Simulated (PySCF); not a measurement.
Isomers of C3H6S. Isolated molecules, 0 K electronic values unless said otherwise. One relaxed conformer stands for each flexible species; it need not be the lowest. Strings in code marks are SMILES.

The four lowest singlet excitations (Tamm–Dancoff). Calculation: PBE-D3(BJ)/def2-TZVP // PBE0-D3(BJ)/def2-TZVP in PySCF. Excitations are Tamm–Dancoff values on a coarser integration grid. The basis has no diffuse functions, so Rydberg states are missing or too high.

| state | energy (eV) | wavelength (nm) | oscillator strength |
|---|---|---|---|
| S1 | 4.70 | 264 | 0.033 |
| S2 | 5.45 | 228 | 0.005 |
| S3 | 6.31 | 197 | 0.021 |
| S4 | 6.69 | 185 | 0.012 |

Question: Name which member gives these states.
A) `C/C=C/S` (C–C–S–H torsion 0°)
B) `CC(C)=S`
C) `C/C=C\S` (C–C–S–H torsion 0°)
D) `C=CCS` (C–C–C–S torsion -119°, C–C–S–H torsion 57°)

Answer: D, `C=CCS` (C–C–C–S torsion -119°, C–C–S–H torsion 57°)
